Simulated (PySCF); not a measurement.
C₅H₈F₂P (charge +1).
SMILES with atom numbers: `[CH3:1][P@H+:2]1[CH2:3][CH2:4][C:5]([F:6])=[C:7]1[F:8]`

Cartesian coordinates in Å at the GFN2-xTB level; atoms count from 1:
```xyz
16
C5H8F2P angstrom
C      2.213   -0.072   -0.754
P      0.842   -0.184    0.406
C     -0.335    1.211    0.431
C     -1.747    0.599    0.317
C     -1.628   -0.843   -0.065
F     -2.727   -1.492   -0.369
C     -0.400   -1.387   -0.058
F     -0.059   -2.638   -0.348
H      1.832    0.150   -1.753
H      2.742   -1.029   -0.779
H      2.907    0.710   -0.441
H      1.341   -0.481    1.661
H     -0.119    1.856   -0.425
H     -0.225    1.818    1.332
H     -2.292    0.668    1.263
H     -2.353    1.123   -0.428
```

NICS = −σ at a ghost point: NICS(0) at the centroid of the ring atoms, NICS(1) 1 Å to either side along the normal of their mean plane, zz for the tensor component along that normal. Level: GIAO PBE0/pcSseg-1 (PySCF, non-relativistic, gas phase) on the GFN2-xTB geometry, one conformer.

Ring bond lengths (Å), with Mayer bond orders in brackets: P2–C3 1.825 (0.97), C3–C4 1.543 (0.99), C4–C5 1.496 (1.06), C5–C7 1.343 (1.63), C7–P2 1.790 (1.00).

Give the NICS values of each ring in ppm.

```
          ring                                                     type  NICS(0)  NICS(1), two faces  NICS(1)zz, two faces  rms pucker (Å)  centre to ring atoms, mean (Å)
P2–C3–C4–C5–C7  5-membered ring with P; formal bonds 1 double, 4 single     -8.2         -4.1 / -3.8           -1.2 / -1.4            0.06                            1.35
```

What do they say, and how far can they be read as aromaticity?

- P2–C3–C4–C5–C7: mean NICS(1)zz -1.3 ppm, near zero. P2, C3, C4 have four or more neighbours, and the NICS criterion for π rings isn't applied.

At the first NICS(1) probe listed for ring P2–C3–C4–C5–C7, 1 Å off the ring, how large is the induced field along the normal in 7.05 T applied along it?

NICSzz × B0 = -1.2 ppm × 7.05 T = -8 μT, against the applied field.

The PBE0/pcSseg-1 NMR shielding run behind this (16 atoms in its input) took 41 s of wall time on one thread of Arm Neoverse N1, with a peak memory of 0.83 GiB. The machine was shared with other jobs, which can slow a run.
